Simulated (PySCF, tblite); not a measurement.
Isomers of C7H16P2. Level: GFN2-xTB in tblite, geometry and Hessian alike; calculated harmonic values, unscaled, isolated species. This tight-binding method is rough: wavenumbers can miss measured ones by several per cent, in bad cases by 10 to 20. Modes of hydrogen on phosphorus can be 10 to 20 % off. One conformer each.

Electronic energies: PBE0/pcSseg-1 single points on the GFN2-xTB geometries (PySCF, gas phase).

| SMILES | electronic energy, lowest = 0 (kcal/mol) |
| --- | --- |
| CP(C)/P=C\C(C)(C)C | 18.6 |
| CCP1CCP(C)CC1 | 0.0 |
| C=[P@@](C)(/C=C\PC)CC | 61.7 |
| CC(C)P(CP)C1CC1 | 31.0 |
| C=P1(C)CCP(C)CC1 | 35.9 |
| PCP1CCCCCC1 | 10.5 |
| C=C(C)P(CC)CCP | 28.4 |
| C=CCP(C)CP(C)C | 19.5 |

Q: How do GFN2-xTB zero-point energies change the relative energies?

A: 
```
               SMILES  ZPE (kcal/mol)  of it from modes above 1550 cm⁻¹  electronic (kcal/mol)  with ZPE, lowest = 0 (kcal/mol)  lowest mode (cm⁻¹)  rings
        CCP1CCP(C)CC1           133.6                              67.6                    0.0                              0.0                  58      1
          PCP1CCCCCC1           133.5                              65.5                   10.5                             10.4                  67      1
   CP(C)/P=C\C(C)(C)C           133.1                              69.0                   18.6                             18.1                  32      0
       C=CCP(C)CP(C)C           130.2                              71.0                   19.5                             16.0                  24      0
       C=C(C)P(CC)CCP           130.1                              68.9                   28.4                             24.9                  27      0
      CC(C)P(CP)C1CC1           131.0                              66.7                   31.0                             28.4                  44      1
     C=P1(C)CCP(C)CC1           130.7                              67.7                   35.9                             33.0                  58      1
C=[P@@](C)(/C=C\PC)CC           127.8                              69.7                   61.7                             55.9                  46      0
```

The zero-point energies span 5.8 kcal/mol, from `C=[P@@](C)(/C=C\PC)CC` to `CCP1CCP(C)CC1`. The lowest isomer stays, but the order above it changes.

Q: And how do the electronic energies of GFN2-xTB itself compare?

A: `CCP1CCP(C)CC1` 0.0; `PCP1CCCCCC1` 1.8; `CP(C)/P=C\C(C)(C)C` 10.7; `C=CCP(C)CP(C)C` 25.6; `C=C(C)P(CC)CCP` 28.4; `CC(C)P(CP)C1CC1` 22.3; `C=P1(C)CCP(C)CC1` 35.1; `C=[P@@](C)(/C=C\PC)CC` 61.5 kcal/mol, lowest = 0. Against the energies above, taken from the same isomer `CCP1CCP(C)CC1`, the largest difference is 8.7 kcal/mol.

Q: What do entropy and thermal enthalpy add at 298.15 K and 1 bar (rigid rotor, harmonic oscillator, one conformer each)?

A: 
```csv
SMILES,point group,symmetry number,S (cal/(mol K)),H − H(0) (kcal/mol),ZPE + H − H(0) − TS (kcal/mol)
CCP1CCP(C)CC1,C1,1,106.0,8.10,110.1
PCP1CCCCCC1,C1,1,102.8,7.56,110.4
CP(C)/P=C\C(C)(C)C,C1,1,114.0,9.13,108.2
C=C(C)P(CC)CCP,C1,1,118.3,9.17,104.0
CC(C)P(CP)C1CC1,C1,1,112.0,8.64,106.3
C=P1(C)CCP(C)CC1,C1,1,105.3,8.27,107.6
C=[P@@](C)(/C=C\PC)CC,C1,1,116.3,9.43,102.5
```

Not tabulated: `C=CCP(C)CP(C)C` (lowest mode only 24 cm⁻¹).

Wall time of the runs with 25 atoms in the input, where recorded: PBE0/pcSseg-1 NMR shielding in PySCF (8 runs), 61 s to 3.1 min each. They ran on one thread of various Arm Neoverse and Intel Xeon processors (where recorded). The times give a sense of scale. Some hosts were shared with other jobs, which can slow a run.
